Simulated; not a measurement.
Start from `C[SiH2][N]([GeH3])c1ccccc1` and change one atom or group to get `CS(=O)(=O)c1ccccc1`.

PBE0-D4/def2-TZVP geometries, multiplicity 1. Each molecule was computed in one conformer, which needn't be the lowest.

Scalar relativity is left out up to krypton.

| property | `C[SiH2][N]([GeH3])c1ccccc1` |
| --- | --- |
| HOMO–LUMO gap (PBE0/def2-TZVPP) / eV | 5.86 |
| HOMO energy (ωB97M-V/def2-TZVPP) / eV | -8.18 |
| size of the dipole moment (B3LYP/def2-TZVPP) / D | 0.53 |
| LUMO energy (B3LYP/def2-TZVPP) / eV | -0.46 |
| HOMO–LUMO gap (B3LYP/def2-TZVPP) / eV | 5.48 |
| HOMO energy (B3LYP/def2-TZVPP) / eV | -5.93 |

(1) What does the change do to each property? (Estimate.)

## Answers

(1) Computed: 
```csv
property,`CS(=O)(=O)c1ccccc1`,shift
HOMO–LUMO gap (PBE0/def2-TZVPP) / eV,6.64,0.78
HOMO energy (ωB97M-V/def2-TZVPP) / eV,-10.06,-1.88
size of the dipole moment (B3LYP/def2-TZVPP) / D,4.90,4.37
LUMO energy (B3LYP/def2-TZVPP) / eV,-1.50,-1.04
HOMO–LUMO gap (B3LYP/def2-TZVPP) / eV,6.24,0.76
HOMO energy (B3LYP/def2-TZVPP) / eV,-7.74,-1.81
```

With PBE0 the HOMO falls by 1.82 eV and the LUMO falls by 1.04 eV, so the gap widens by about 0.78 eV. PBE moves the HOMO by -1.70 eV and ωB97M-V by -1.88 eV. Dipoles are sizes alone; their direction can turn.

B3LYP here is the variant with VWN-RPA as its local correlation; programs differ in this.

Positive LUMOs are unbound, so they and the gaps depend on the basis.

Wall-clock times of runs on species here (18 to 23 atoms): PBE0-D4/def2-TZVPP single point (2 runs), 2.9 to 4.8 s each; B97M-V/def2-TZVPP single point (2 runs), 3.5 to 8.5 s each; wB97M-V/def2-TZVPP single point (2 runs), 3.9 to 19 s each; PBE0-D4/def2-TZVP relaxation (2 runs), 11 to 25 s each. They ran on one NVIDIA H100 GPU, with 4 to 6 threads of AMD EPYC 7R13 (where recorded). Some hosts and some GPUs were shared with other jobs. The program was a development build.
